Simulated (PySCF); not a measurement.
A GIAO shielding run with PySCF 2.14.0 with density-fitted response routines (density fitting, non-relativistic, gas phase) on SMILES [SiH3]O/C=C\c1cccs1, C6H8OSSi:

```
$ OMP_NUM_THREADS=1 python probes_run.py task.json out

{"job": {"kind": "nmr", "xc": "KT2", "basis": "pcSseg-1", "pop": false}, "charge": 0, "multiplicity": 1}
Si     3.331100     0.523455     0.038004
O      1.853162    -0.145610    -0.397814
C      1.632391    -1.263410    -1.117981
C      0.388068    -1.677394    -1.410859
C     -0.850306    -1.037614    -1.029697
C     -2.123578    -1.476301    -1.341936
C     -3.148287    -0.640387    -0.830785
C     -2.647866     0.428908    -0.133514
S     -0.931484     0.424756    -0.092552
H      4.108443    -0.447110     0.864691
H      4.118221     0.862864    -1.184744
H      3.001870     1.743312     0.816324
H      2.511466    -1.824138    -1.458236
H      0.295349    -2.592864    -1.999280
H     -2.301452    -2.380525    -1.926459
H     -4.214547    -0.821341    -0.972951
H     -3.203090     1.224142     0.362590
```

Hardware: 1 thread of an Arm Neoverse V1, shared host. The job also computes ring-centre shieldings.

Task: How large is the calculation?

Result: 82 electrons, 207 basis functions and 1117 auxiliary functions.

Task: How long does it take, and how much memory does it need?

Result: 55 s of wall time, with 18 SCF cycles; peak memory 0.86 GiB. Times on a shared host scatter by some tens of per cent.

Task: And these other runs on the same molecule and hardware: GIAO shielding at PBE0/pcSseg-1?

Result: PBE0/pcSseg-1: 207 functions, 62 s.
